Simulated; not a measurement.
A set of 12 reactions (substitution), with CCSD(T)/CBS values in kJ/mol:

```
                                                                                   reaction     ΔE
                                                       `B/C=C/CC` + HBr → `CC/C=C\Br` + BH₃   85.2
                                            `[TeH]C1O[SiH2]1` + HCl → `ClC1O[SiH2]1` + H₂Te   30.5
                                                 `NC(F)[TeH]` + CH₃OH → `COC(F)[TeH]` + NH₃   -8.7
`C[O][Ga]([Cl])[Cl]` + `[NH2][SnH]([F])[Cl]` → `C[NH][SnH]([F])[Cl]` + `[OH][Ga]([Cl])[Cl]`  -18.3
           `CC1OB1N` + `C[O][Hf]([OH])([OH])[SeH]` → `C[O][Hf]([OH])([SeH])[O]C` + `NB1CO1`   60.8
            `C[C](=S)[GeH3]` + `[OH][Al]([Cl])[Cl]` → `C[O][Al]([Cl])[Cl]` + `S=[CH][GeH3]`   84.2
                                          `CC(C)CC(C)(C)C` + `NN` → `CC(C)(C)NN` + `CC(C)C`   -6.9
                                                  `C=CCC` + `N[SiH3]` → `C=CCN[SiH3]` + CH₄   25.3
                                                  `CCCCCCCCC` + CH₃NH₂ → `CCCCNC` + `CCCCC`   12.0
            `[CH3][Sb]([CH3])[SiH3]` + `[OH][Cd][Cl]` → `C[O][Cd][Cl]` + `[CH3][SbH][SiH3]`   91.5
                                                `CC(N)[SiH2]N` + H–F → `CC(N)F` + `N[SiH3]`   24.5
                                                     `FCC1=CC1` + CH₃OH → `COC1=CC1` + `CF`   31.9
```

Isolated molecules relaxed with PBE0-D4/def2-TZVP; ΔE leaves out vibrations. CCSD(T)/CBS is the MP2 limit (def2-TZVPP, def2-QZVPP) plus CCSD(T) − MP2 in def2-TZVPP, frozen cores. This one scheme is used for every species. Double bonds are as drawn, so ΔE can hold a change between cis and trans. DFT in def2-TZVPP. B3LYP here is the variant with VWN-RPA as its local correlation; programs differ in this. Elements past krypton have def2 core potentials. For Br, Cd, Ga, Ge, Hf, Sb, Se, Sn, Te outer-core shells are correlated without core-valence functions, which leaves a few kJ/mol of doubt a bond. Scalar relativity is left out up to krypton. One conformer a species, not always the lowest.

Give the mean, mean absolute and largest difference (level minus CCSD(T)/CBS, kJ/mol) for: PBE-D4, r2SCAN-D4, PBE0-D4, B3LYP-D4, ωB97X-V, PBE, r2SCAN, PBE0, B3LYP, SCS-MP2/def2-TZVPP, CCSD/def2-TZVPP, CCSD(T)/def2-TZVPP, SCS-MP2/def2-QZVPP, MP2/CBS(def2). (Best estimate.)

The program gave:
```json
{"level": "PBE-D4", "mean": "-4.3", "mean absolute": "6.4", "largest": "-12.6"}
{"level": "r2SCAN-D4", "mean": "-4.8", "mean absolute": "6.8", "largest": "-18.2"}
{"level": "PBE0-D4", "mean": "-3.2", "mean absolute": "5.3", "largest": "-12.1"}
{"level": "B3LYP-D4", "mean": "-5.9", "mean absolute": "7.7", "largest": "-15.4"}
{"level": "ωB97X-V", "mean": "-6.1", "mean absolute": "6.8", "largest": "-18.7"}
{"level": "PBE", "mean": "-6.1", "mean absolute": "8.9", "largest": "-20.4"}
{"level": "r2SCAN", "mean": "-5.4", "mean absolute": "7.6", "largest": "-20.9"}
{"level": "PBE0", "mean": "-4.8", "mean absolute": "7.6", "largest": "-16.8"}
{"level": "B3LYP", "mean": "-8.7", "mean absolute": "11.7", "largest": "-30.2"}
{"level": "SCS-MP2/def2-TZVPP", "mean": "-3.0", "mean absolute": "3.2", "largest": "-6.6"}
{"level": "CCSD/def2-TZVPP", "mean": "-3.5", "mean absolute": "4.1", "largest": "-11.3"}
{"level": "CCSD(T)/def2-TZVPP", "mean": "-2.9", "mean absolute": "3.3", "largest": "-8.8"}
{"level": "SCS-MP2/def2-QZVPP", "mean": "-1.2", "mean absolute": "1.5", "largest": "-4.6"}
{"level": "MP2/CBS(def2)", "mean": "3.7", "mean absolute": "4.8", "largest": "11.7"}
```

The largest T1 diagnostic in the set is 0.016, for `C[O][Cd][Cl]` (customary mark 0.02).

CCSD(T)/CBS is a level of theory with its own doubt, and the functionals carry their triple-zeta basis error, so these figures describe this set and don't rank the functionals.

Wall-clock times of runs on species here (2 to 29 atoms): PBE-D4/def2-TZVPP single point (46 runs), 0.2 to 11 s each on 2 to 6 threads, plus one NVIDIA H100 GPU for 5 of the runs; B3LYP-D4/def2-TZVPP single point (46 runs), 0.25 to 19 s each on 2 to 6 threads, plus one NVIDIA H100 GPU for 5 of the runs; wB97X-V/def2-TZVPP single point (46 runs), 0.4 to 29 s each on 2 to 6 threads, plus one NVIDIA H100 GPU for 5 of the runs; CCSD(T)/def2-QZVPP single point (11 runs), 0.75 s to 3.7 min each on 2 to 4 threads; PBE0-D4/def2-TZVP relaxation (46 runs), 0.65 to 96 s each on 2 to 6 threads, plus one NVIDIA H100 GPU for 6 of the runs; PBE0-D4/def2-TZVP vibrational analysis (35 runs), 1.2 s to 6.4 min each on 2 to 4 threads, plus one NVIDIA H100 GPU for 2 of the runs. They ran on various AMD EPYC, Arm Neoverse and Intel Xeon processors (where recorded). Some hosts and some GPUs were shared, and the program was a development build.
